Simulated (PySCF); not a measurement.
Stepwise substitution at one centre (B N(CH3)2-H). Isolated molecules, 0 K electronic values unless said otherwise. One relaxed conformer stands for each flexible species; it need not be the lowest. Strings in code marks are SMILES.

These are PBE-D3(BJ)/def2-TZVP // PBE0-D4/def2-SVP (PySCF) values and carry that method's errors. All candidates: neutral, multiplicity 1. Excitations are Tamm–Dancoff values on a coarser integration grid. The basis has no diffuse functions, so Rydberg states are missing or too high.

| Property | Result |
|---|---|
| S1 excitation (TDA) | 4.65 eV |
| HOMO | -4.61 eV |
| LUMO | 0.04 eV |

Task: Which member has these values?
A) `BN(C)C` (H–B–N–C torsion 0°)
B) `CN(C)BN(C)C` (C–N–B–N torsion -16°, N–B–N–C torsion -16°)
C) `CN(C)B(N(C)C)N(C)C`

Result: C, `CN(C)B(N(C)C)N(C)C`. The others give `BN(C)C` (H–B–N–C torsion 0°): 6.51 eV, -6.21 eV, -0.79 eV; `CN(C)BN(C)C` (C–N–B–N torsion -16°, N–B–N–C torsion -16°): 4.92 eV, -4.66 eV, 0.25 eV
